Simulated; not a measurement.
The same atomization along the group B, Al, In.

Computed with an electronic-structure code on PBE0-D4/def2-TZVP structures; ΔE is electronic, products minus reactants. CCSD(T)/CBS is the MP2 limit (def2-TZVPP, def2-QZVPP) plus CCSD(T) − MP2 in def2-TZVPP, frozen cores. This one scheme is used for every species, atoms too. DFT in def2-TZVPP. No spin–orbit coupling; open shells (•) take unrestricted orbitals. Spin–orbit coupling would lower the free atoms: a little for Al, B, C, Cl; clearly for Br; strongly for In. def2 core potentials past Kr. Bonds to Br, In are less sure, by a few kJ/mol each and by 10 to 20 or more in all where they break to atoms, as the def2 sets lack core-valence functions. Scalar relativity is left out up to krypton.

```csv
reaction,B97M-V (kJ/mol),B2PLYP (kJ/mol)
`CB(Cl)Br` → B• + Br• + C• + Cl• + 3 H•,2564,2510
`[CH3][Al]([Cl])[Br]` → Al• + Br• + C• + Cl• + 3 H•,2420,2364
`[CH3][In]([Cl])[Br]` → In• + Br• + C• + Cl• + 3 H•,2165,2114
```

(1) Give the CCSD(T)/CBS values in the same order. (Best estimate.)

Largest T1 diagnostic: 0.018, for Al•.

Results:

(1) The calculation gave: 2535, 2412, 2174 kJ/mol.

For atomizations the MP2-based limit and the directly extrapolated one differ by several kJ/mol either way, and by 10 to 25 for some Ge, Se and Sn compounds, so smaller differences from it don't rank the levels.

Wall times of runs on species here (7 atoms): PBE0-D4/def2-TZVPP single point (3 runs), 4.9 to 13 s each; B97M-V/def2-TZVPP single point (3 runs), 13 to 31 s each; PBE0-D4/def2-TZVP relaxation (3 runs), 33 to 99 s each; PBE0-D4/def2-TZVP vibrational analysis (3 runs), 3.1 to 3.6 min each. They ran on 2 to 4 threads (processor not recorded). The program was a development build.
